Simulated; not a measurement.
A nudged elastic band was laid between two geometries of BFH$_{3}$NOSi (8 atoms, charge 0, multiplicity 1).

The calculation used an electronic-structure code, RKS PBE-D4/def2-SVP.

```yaml
movable_images: 5
climbing_image: yes
spring: 5.0 eV/Å²
optimiser: quadratic models (default)
start_path: IDPP
force_threshold: 0.05 eV/Å
iteration_limit: 60
end_points: relaxed
```

First end point:

```xyz
8
Properties=species:S:1:pos:R:3
N 0.555 1.180 1.198
B 0.207 0.238 0.233
O 0.834 -0.912 -0.224
Si -0.688 -0.788 -1.098
F -1.719 -2.016 -0.758
H -0.025 1.984 1.430
H 1.416 1.100 1.743
H -0.488 -0.843 -2.580
```

Last end point:

```xyz
8
Properties=species:S:1:pos:R:3
N 0.554 1.179 1.200
B 0.208 0.238 0.233
O 0.836 -0.911 -0.226
Si -0.688 -0.787 -1.098
F -1.719 -2.016 -0.759
H 1.416 1.101 1.744
H -0.027 1.982 1.432
H -0.488 -0.843 -2.580
```

(1) What changes between the two ends?

(2) Give the energies along the band, and the barrier.

(3) What is the geometry of the highest image?

(4) What are the harmonic wavenumbers there?

The band took 7 iterations and roughly 100 core-seconds.

Answers

(1) No bond is made or broken. The dihedral H6–N1–B2–O3 goes from -180 to -1°. The two ends are copies of one structure, up to a mirror image or an exchange of like atoms.

(2) It converged. The highest image is number 3 of 0 to 6, 0.65 eV above the ends, which have the same energy within 2 meV. A vibrational analysis at the climbing image gives one clearly imaginary mode, 426i cm⁻¹: a first-order saddle point.

```csv
image,path coordinate (Å),energy (eV),dihedral H6–N1–B2–O3 (°)
0,0.00,0.00,-180
1,0.59,0.14,169
2,1.17,0.48,150
3,1.76,0.65,118
4,2.34,0.48,75
5,2.92,0.14,29
6,3.50,0.00,-1
```

(3) 
```xyz
8
Properties=species:S:1:pos:R:3
N 0.838 1.125 1.220
B 0.374 0.221 0.210
O 0.951 -0.699 -0.583
Si -0.818 -0.786 -0.978
F -1.391 -2.270 -0.565
H 0.683 2.112 0.980
H 0.401 0.966 2.135
H -0.945 -0.725 -2.476
```

(4) 426i, 136, 237, 293, 380, 437, 560, 631, 652, 804, 866, 892, 1033, 1484, 1534, 2140, 3457, 3532 cm⁻¹.

Time of the run: 96 s on 1 thread of Arm Neoverse V1 (shared host), peak memory 0.12 GiB.
